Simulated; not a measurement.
**A barrier at the coupled-cluster level**

Start structure (CH7F2Ga, closed shell), relaxed at PBE0-D4/def2-TZVP:

```xyz
11
angstrom
Ga -1.2793 0.0100 -0.6680
C 0.6881 0.2964 -0.8993
H -1.8631 -1.3722 -1.1258
H -2.1751 1.2854 -0.4886
H -0.2593 -0.4650 1.8129
F -1.1605 -0.4999 1.5171
H 1.4915 -0.0585 0.9744
F 1.3241 -0.2927 1.8691
H 0.8817 0.5690 -1.9412
H 1.2790 -0.6143 -0.7359
H 1.0729 1.1421 -0.3147
```

The step: CH₅Ga ([CH3][GaH2]) + HF + HF → GaH₂F ([F][GaH2]) + CH₄ + HF; bonds formed: Ga1–F6, C2–H7, H5–F8; bonds broken: Ga1–C2, H5–F6, H7–F8. Program: an electronic-structure code. Basis: def2-TZVPP and def2-QZVPP. Cores are frozen in the correlated methods. Filled d shells of the heavier atoms are correlated. The def2 sets are not built for correlating such inner shells, so the correlated values are less sure here. Extrapolation: Hartree–Fock as exp(−7.88 √X), correlation as X^−2.97. Energies below are by CCSD(T) at an estimated basis limit (MP2 extrapolated from triple and quadruple zeta, plus CCSD(T) − MP2 in triple zeta).

Task: What are the electronic barrier and the energy of the step, from the start structure to the end structure? (An estimate is asked for; the value comes from the calculation.)

Result: By the calculation: Barrier 10.75 kcal/mol; step energy -23.34 kcal/mol (downhill); reverse barrier, their difference, 34.09 kcal/mol. Barrier and step energy count from the start structure, the reverse barrier from the end structure.

The saddle point: One imaginary mode of 905i cm⁻¹.
```tsv
pair	start (Å)	saddle (Å)	end (Å)
Ga1–F6	2.25	2.03	1.80
C2–H7	2.07	1.43	1.09
H5–F8	1.59	1.25	0.94
Ga1–C2	2.00	2.13	2.85
H5–F6	0.95	1.05	1.61
H7–F8	0.94	1.14	2.44
```

Zero-point energy (harmonic, PBE0-D4): ZPE is 46.44 kcal/mol at the start and 44.31 kcal/mol at the saddle, so the barrier goes from 10.75 to 8.62 kcal/mol.

The T1 diagnostic stays at or below 0.013. The end structure is not quite a true minimum (one mode of 26i cm⁻¹).

Labels in which every atom is bracketed show which atoms are joined, not bond orders.

For scale, one of the runs: CCSD(T)/def2-TZVPP, 239 basis functions, launched by `dft run in.yaml --threads 8 --pin off --events-out ev --progress --plain --max-ram 19148MiB`. The run took 94 s on 8 CPU threads of an Arm Neoverse V2 (shared host), with 4.9 GiB of host memory at its peak.
